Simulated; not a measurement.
Reactions of `[SiH3][SiH2][SiH2][GeH2][SiH2][GeH3]`.

Computed with an electronic-structure code on PBE0-D4/def2-TZVP structures; ΔE is electronic, products minus reactants. CCSD(T)/CBS adds triple-zeta CCSD(T) − MP2 to the extrapolated MP2 energy (def2 sets, frozen cores). This one scheme is used for every species. Functionals use def2-TZVPP. For Ge outer-core shells are correlated without core-valence functions, which leaves a few kJ/mol of doubt a bond. Scalar relativity is left out up to krypton. One conformer a species, not always the lowest.

```json
{"reaction": "`[SiH3][SiH2][SiH2][GeH2][SiH2][GeH3]` + `O=C(S)N[SiH3]` → `O=C(S)[NH][GeH3]` + `[SiH3][SiH2][SiH2][GeH2][SiH2][SiH3]`", "B2PLYP (kJ/mol)": "43", "CCSD(T)/CBS(def2) (kJ/mol)": "44"}
{"reaction": "`[SiH3][SiH2][SiH2][GeH2][SiH2][GeH3]` + `[SiH3][SiH2][GeH3]` → `[GeH3][SiH2][SiH2][SiH2][GeH3]` + `[SiH3][SiH2][SiH2][GeH3]`", "B2PLYP (kJ/mol)": "15", "CCSD(T)/CBS(def2) (kJ/mol)": "16"}
{"reaction": "`[SiH3][SiH2][SiH2][GeH2][SiH2][GeH3]` + `[NH2][AlH2]` → `[AlH2][NH][SiH2][GeH3]` + `[SiH3][SiH2][SiH2][GeH3]`", "B2PLYP (kJ/mol)": "-24", "CCSD(T)/CBS(def2) (kJ/mol)": "-14"}
{"reaction": "`[SiH3][SiH2][SiH2][GeH2][SiH2][GeH3]` + `F[SiH2][SiH3]` → `[SiH3][SiH2][SiH2][GeH2][SiH2][SiH3]` + `F[SiH2][GeH3]`", "B2PLYP (kJ/mol)": "0", "CCSD(T)/CBS(def2) (kJ/mol)": "0"}
{"reaction": "`[SiH3][SiH2][SiH2][GeH2][SiH2][GeH3]` + `CB(C)N` → `CB(C)N[SiH3]` + `[SiH3][SiH2][GeH2][SiH2][GeH3]`", "B2PLYP (kJ/mol)": "-33", "CCSD(T)/CBS(def2) (kJ/mol)": "-29"}
{"reaction": "`[SiH3][SiH2][SiH2][GeH2][SiH2][GeH3]` + `[SiH3]C1O[SiH2]O1` → `[SiH3][SiH2][SiH2][GeH2][SiH2][SiH3]` + `[GeH3][CH]1O[SiH2]O1`", "B2PLYP (kJ/mol)": "23", "CCSD(T)/CBS(def2) (kJ/mol)": "21"}
{"reaction": "`[SiH3][SiH2][SiH2][GeH2][SiH2][GeH3]` + `[SiH3][SiH2][SiH2][SiH3]` → `[SiH3][SiH2][SiH2][GeH3]` + `[SiH3][SiH2][SiH2][GeH2][SiH2][SiH3]`", "B2PLYP (kJ/mol)": "0", "CCSD(T)/CBS(def2) (kJ/mol)": "0"}
{"reaction": "`[SiH3][SiH2][SiH2][GeH2][SiH2][GeH3]` + `N[SiH2][GeH3]` → `N[SiH2][SiH2][SiH3]` + `[GeH3][SiH2][GeH2][SiH2][GeH3]`", "B2PLYP (kJ/mol)": "0", "CCSD(T)/CBS(def2) (kJ/mol)": "3"}
{"reaction": "`[SiH3][SiH2][SiH2][GeH2][SiH2][GeH3]` + `COB(C)O` → `COB(C)O[SiH3]` + `[SiH3][SiH2][GeH2][SiH2][GeH3]`", "B2PLYP (kJ/mol)": "-85", "CCSD(T)/CBS(def2) (kJ/mol)": "-77"}
{"reaction": "`[SiH3][SiH2][SiH2][GeH2][SiH2][GeH3]` + GeH₄ → `[GeH3][SiH2][GeH2][SiH2][GeH3]` + `[SiH3][SiH3]`", "B2PLYP (kJ/mol)": "-12", "CCSD(T)/CBS(def2) (kJ/mol)": "-8"}
```

Largest T1 diagnostic: 0.015, for `O=C(S)N[SiH3]`.

Wall-clock times of runs on species here (5 to 20 atoms): PBE0-D4/def2-TZVPP single point (24 runs), 0.7 to 17 s each on 2 to 8 threads, plus one NVIDIA H100 GPU for 6 of the runs; PBE0-D4/def2-TZVP relaxation (24 runs), 2.5 s to 2 min each on 2 to 8 threads, plus one NVIDIA H100 GPU for 6 of the runs; CCSD(T)/def2-TZVPP single point (24 runs), 2.8 s to 10 min each on 2 to 8 threads, plus one NVIDIA H100 GPU for 6 of the runs; PBE0-D4/def2-TZVP vibrational analysis (14 runs), 17 s to 4.8 min each on 2 to 8 threads. They ran on various AMD EPYC, Arm Neoverse and Intel Xeon processors (where recorded). Some hosts and some GPUs were shared with other jobs. The program was a development build.
